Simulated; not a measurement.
Family: Ge29H36 with surface Ge-H replaced by Ge-F. Isolated molecules, 0 K electronic values unless said otherwise. Each species was relaxed from one start; no search for lower structures was made at this level.

Computed with PBE-D3(BJ)/def2-SVP.

```csv
species,dipole moment (D),HOMO–LUMO gap (eV),HOMO (eV),vertical ionisation energy (Delta-SCF) (eV)
"2 of 12 monohydride sites (Ge29H34(F)2 nanodot, groups spread as far apart as possible)",1.42,3.45,-5.98,___
"4 of 12 monohydride sites (Ge29H32(F)4 nanodot, groups spread as far apart as possible)",0.00,___,-6.11,7.40
"9 of 12 monohydride sites (Ge29H27(F)9 nanodot, groups spread as far apart as possible)",4.10,___,___,7.64
"12 of 12 monohydride sites (Ge29H24(F)12 nanodot, groups spread as far apart as possible)",0.01,2.59,-6.50,7.77
```

Problem. Complete the blanks.

Solution. 
- 2 of 12 monohydride sites (Ge29H34(F)2 nanodot, groups spread as far apart as possible), vertical ionisation energy (Delta-SCF) (eV): 7.31
- 4 of 12 monohydride sites (Ge29H32(F)4 nanodot, groups spread as far apart as possible), HOMO–LUMO gap (eV): 3.41
- 9 of 12 monohydride sites (Ge29H27(F)9 nanodot, groups spread as far apart as possible), HOMO–LUMO gap (eV): 2.89
- 9 of 12 monohydride sites (Ge29H27(F)9 nanodot, groups spread as far apart as possible), HOMO (eV): -6.33
